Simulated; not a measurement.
The numbers below are computed, except where a source is named.
Species: Ra. Configuration: [Rn] 6d2 (not the ground configuration).

Level of theory: scalar-relativistic Kohn-Sham, PBE, spin-unpolarised, spherical densities, finite nucleus; Fermi nuclear charge, rms radius 5.7211 fm (a radial shooting solver on a logarithmic mesh with Libxc functionals).

Energy parts (hartree):
| part | energy |
|---|---|
| total | -24962.8033 |
| kinetic | 28827.4949 |
| electron-nucleus | -62757.8117 |
| Hartree | 9403.6691 |
| exchange-correlation | -436.1555 |

Orbitals (lengths in bohr, moments of r in powers of bohr):
orbital  occ.  eigenvalue (hartree)       <r^4>
1s          2             -3826.320   2.475e-07
2s          2             -703.2573  0.00003462
2p          6             -592.8851  0.00003024
3s          2             -174.4376    0.001227
3p          6             -143.4119    0.001420
3d         10             -114.5551    0.001092
4s          2             -42.77543     0.02552
4p          6             -32.61823     0.03484
4d         10             -21.74358     0.04480
4f         14              -9.99051     0.05758
5s          2              -8.87393      0.5054
5p          6              -5.84114      0.8437
5d         10              -2.51729       1.974
6s          2              -1.25552       14.49
6p          6              -0.58618       38.83
6d          2              -0.03861        1776

The highest occupied level is 6d at -1.051 eV. The density falls to 0.001 e/bohr^3 at r = 5.05 bohr. The electron density at the nucleus is 4.848e+06 e/bohr^3 (large components only).

Time and hardware: the calculation behind this needed 0.19 s on one thread (processor not recorded).
